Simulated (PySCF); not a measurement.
PySCF was given this input:
```python
from pyscf import gto, scf, dft, solvent

mol = gto.M(
    atom='''
C     0.00690819    1.54777118    0.00199343
C     1.16925305    0.73610076    0.00939670
C     1.18786957   -0.64949523    0.00779185
C    -0.00604381   -1.35410703   -0.00174400
C    -1.19361984   -0.63884368   -0.00945115
C    -1.16263559    0.74653047   -0.00748717
H     2.14558513    1.24182245    0.01710623
H     2.13385969   -1.20186044    0.01395299
H    -0.01091701   -2.44594132   -0.00315022
H    -2.14450285   -1.18272485   -0.01702418
H    -2.13441439    1.26096536   -0.01388279
''',
    basis='6-31g',
    charge=-1,
    verbose=4,
)

mf = dft.RKS(mol)
mf.xc = 'b3lyp'
mf = mf.PCM()
mf.with_solvent.method = 'IEF-PCM'
mf.with_solvent.eps = 8.93
mf.with_solvent.vdw_scale = 1.4
mf.kernel()
```

Task: What is the computed total energy (B3LYP/6-31G, IEF-PCM(dichloromethane) (PySCF))?

Result: -231.5899 Eh

Task: What HOMO-LUMO gap does B3LYP/6-31G, IEF-PCM(dichloromethane) give?

Result: 4.14 eV

Task: What Mulliken (on the basis functions themselves) charges in atom order does B3LYP/6-31G, IEF-PCM(dichloromethane) give?

Result: C1 -0.17, C2 -0.32, C3 -0.11, C4 -0.19, C5 -0.11, C6 -0.32, H7 0.01, H8 0.05, H9 0.07, H10 0.05, H11 0.01

Task: Estimate the number of basis functions that B3LYP/6-31G, IEF-PCM(dichloromethane) returns for this input.

Result: 64
